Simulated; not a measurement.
Values are calculated unless marked as measured or tabulated.
Species: Pa56+. Configuration: [Ar] 3d10 4s2 4p5.

Code: a radial shooting solver on a logarithmic mesh with Libxc functionals. Model: scalar-relativistic Kohn-Sham, BLYP, spin-polarised, spherical densities, finite nucleus; open shells are filled with parallel spins first (spin-orbit coupling, left out, can overturn this in heavy ions); Fermi nuclear charge, rms radius 5.6995 fm.

Energy parts (eV):
part                       energy
total                  -672779.10
kinetic                 797539.82
electron-nucleus      -1580563.80
Hartree                 119416.36
exchange-correlation     -9171.48

Orbitals (lengths in bohr, moments of r in powers of bohr; <r^-3> diverges for s and p1/2; r(90%) holds 90 % of the orbital's charge):
orbital  occ.  eigenvalue (eV)  <r^-3>  r(90%)      <r>       <r^4>
1s up       1        -116067.2       -  0.0257  0.01388   2.077e-07
1s down     1        -116065.8       -  0.0257  0.01388   2.077e-07
2s up       1        -24172.97       -  0.0909  0.05820  0.00002841
2s down     1        -24172.18       -  0.0908  0.05820  0.00002841
2p up       3        -20696.47   45470  0.0884  0.05404  0.00002549
2p down     3        -20695.29   45470  0.0884  0.05404  0.00002549
3s up       1        -8302.462       -   0.217   0.1482   0.0009429
3s down     1        -8301.277       -   0.217   0.1482   0.0009425
3p up       3        -7324.949   11410   0.226   0.1513    0.001087
3p down     3        -7323.619   11410   0.226   0.1513    0.001086
3d up       5        -6493.019    1288   0.211   0.1369   0.0008077
3d down     5        -6491.773    1288   0.211   0.1369   0.0008070
4s up       1        -3976.551       -   0.417   0.2952     0.01332
4s down     1        -3971.101       -   0.417   0.2952     0.01332
4p up       3        -3612.530    3945   0.439   0.3078     0.01614
4p down     2        -3607.030    3946   0.439   0.3078     0.01615
4d up       0        -3281.591   441.4   0.441   0.3040     0.01621
4d down     0        -3276.403   441.9   0.442   0.3040     0.01621
5s up       0        -2328.117       -   0.696   0.5011      0.1056
5s down     0        -2325.295       -   0.696   0.5016      0.1060

The highest occupied level is 4p down at -3607.0 eV. The density falls to 0.001 e/bohr^3 at r = 0.80 bohr. For comparison, the ionisation energy in NIST's Atomic Spectra Database is 3558 eV (theoretical). In exact Kohn-Sham theory the highest level is minus the ionisation energy, but local and semilocal functionals leave it too shallow, through self-interaction and a potential that decays too fast; potentials with the right tail come closer.

The run behind this took 0.17 s (wall time) on one thread (processor not recorded).
